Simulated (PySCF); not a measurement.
Substituent chemical shifts

Parent skeleton `[CH2:1]=[C:2]([F:3])[CH2:4][SiH:5]([CH3:6])[SiH3:7]`; one hydrogen on atom 5 is replaced by X. Hydrogens on one atom are averaged.

PySCF 2.14 calculation with shielding tensors at PBE0/pcSseg-1 (GIAO) and GFN2-xTB structure; non-relativistic Hamiltonian, no solvent model, single conformer, one averaged value for each set of equivalent atoms.

Referencing at the same level of theory: ¹³C, ²⁹Si, ¹H against TMS; ¹⁹F against CFCl3.

Known members:
```
    X    C1     C2     F3    C4    Si5    C6     Si7  H(C1)  H(C4)
CH2CN  94.4  175.5  -88.8  26.8   -9.6  -2.2  -114.2   4.57   2.18
  CHO  93.4  177.2  -85.5  22.3  -25.8  -3.5  -118.7   4.49   1.98
  NH2  92.7  176.7  -85.3  30.3   -3.3   0.9  -119.7   4.48   2.01
```

Four more derivatives gave (δ, ppm):
| compound | C1 | C2 | F3 | C4 | Si5 | C6 | Si7 | H(C1) | H(C4) |
| --- | --- | --- | --- | --- | --- | --- | --- | --- | --- |
| 1 | 94.3 | 177.2 | -91.6 | 29.4 | 10.7 | 1.8 | -121.1 | 4.54 | 1.76 |
| 2 | 93.7 | 176.9 | -88.4 | 25.3 | -12.5 | -3.3 | -120.8 | 4.54 | 2.00 |
| 3 | 93.2 | 176.0 | -84.0 | 29.8 | 19.5 | 2.3 | -132.2 | 4.43 | 2.10 |
| 4 | 92.5 | 177.9 | -90.5 | 30.8 | -8.7 | -2.1 | -116.8 | 4.45 | 1.82 |

**Question.** Their substituents are CH2F, NHCH3, OCH3, OH. Which is which?

**Answer.** 1: X = OH (C=C(F)C[Si@](C)(O)[SiH3]); 2: X = CH2F (C=C(F)C[Si@](C)([SiH3])CF); 3: X = OCH3 (C=C(F)C[Si@](C)([SiH3])OC); 4: X = NHCH3 (C=C(F)C[Si@@](C)([SiH3])NC).

Unscaled 19F shifts against computed CFCl3 carry errors that often reach 10 to 50 ppm.

Time and hardware: 7 timed runs behind this (PBE0/pcSseg-1 NMR shielding; inputs of 19 to 23 atoms) took 45 s to 2.2 min of wall time each (median 70 s), on one thread of Arm Neoverse N1 or Arm Neoverse V1. The hosts were shared with other jobs, which can slow a run.
